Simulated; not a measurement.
The numbers below are computed, except where a source is named.
Q: Valence configurations of Db (all share [Rn]). Code: a radial shooting solver on a logarithmic mesh with Libxc functionals. Model: scalar-relativistic Kohn-Sham, BLYP, spin-polarised, spherical densities, finite nucleus; open shells are filled with parallel spins first (spin-orbit coupling, left out, can overturn this in heavy ions); Fermi nuclear charge, rms radius 5.96 fm (estimated from 0.836 A^(1/3) + 0.57 fm). Order these by energy: 5f13 6d4 7s2; 5f13 6d5 7s1; 5f14 6d2 7s2 7p1; 5f13 6d4 7s1 7p1; 5f14 6d4 7s1; 5f14 6d3 7s2; 5f14 6d5; 5f14 6d2.5 7s1.5 7p1; 5f12 6d5 7s2; 5f13 6d3 7s2 7p1.

A: From the lowest, in eV above it: 5f14 6d3 7s2 0.000; 5f14 6d4 7s1 2.136; 5f14 6d2 7s2 7p1 2.550; 5f14 6d2.5 7s1.5 7p1 3.466; 5f14 6d5 5.848; 5f13 6d4 7s2 21.528; 5f13 6d5 7s1 22.797; 5f13 6d3 7s2 7p1 25.167; 5f13 6d4 7s1 7p1 25.872; 5f12 6d5 7s2 46.754. NIST lists [Rn] 5f14 6d3 7s2 as the ground configuration; this level of theory agrees among the configurations tried. The energies are those of spherical high-spin densities, not of single terms.

Cost: 10 timed runs behind this needed 0.39 to 0.42 s of wall time each (median 0.41 s), on one thread (processor not recorded).
